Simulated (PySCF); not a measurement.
Al(Me)(OH)2(OH2) (CH₇AlO₃), SMILES O.[OH][Al]([OH])[CH3] (of its parts, which are bonded in the computed structure), neutral, multiplicity 1. Atoms are numbered in the order given.

```xyz
12

Al     0.1735    -0.0466    -0.1725
C      1.5981     1.2362    -0.5425
H      2.2367     0.9055    -1.3797
H      2.2610     1.3857     0.3256
H      1.1912     2.2216    -0.8232
O      0.5009    -1.4892     0.7461
H      1.3414    -1.9426     0.7998
O     -1.2257    -0.1423    -1.2078
H     -1.2446    -0.3023    -2.1502
O     -1.1119     0.4904     1.2431
H     -1.0301    -0.3156     1.7836
H     -1.9059     0.3657     0.6891
```
Charge 0, spin multiplicity 1.

Geometry: PBE0-D3(BJ)/def2-SVP. The values are those of a single conformer.

Method: PySCF with PBE/def2-TZVP.

ESP charges are fitted to the potential on shells at 1.4 to 2.0 van der Waals radii. Atomic charges (e):

| atom | IAO | meta-Löwdin | Mulliken | ESP fit |
|---|---|---|---|---|
| Al1 | 1.18 | 1.04 | 0.50 | 1.07 |
| C2 | -0.84 | -0.68 | -0.60 | -0.85 |
| H3 | 0.15 | 0.13 | 0.13 | 0.16 |
| H4 | 0.15 | 0.13 | 0.13 | 0.17 |
| H5 | 0.16 | 0.13 | 0.13 | 0.18 |
| O6 | -0.84 | -0.80 | -0.58 | -0.91 |
| H7 | 0.36 | 0.34 | 0.30 | 0.43 |
| O8 | -0.84 | -0.80 | -0.60 | -0.91 |
| H9 | 0.36 | 0.34 | 0.30 | 0.43 |
| O10 | -0.61 | -0.56 | -0.43 | -0.62 |
| H11 | 0.39 | 0.38 | 0.36 | 0.42 |
| H12 | 0.39 | 0.38 | 0.36 | 0.43 |
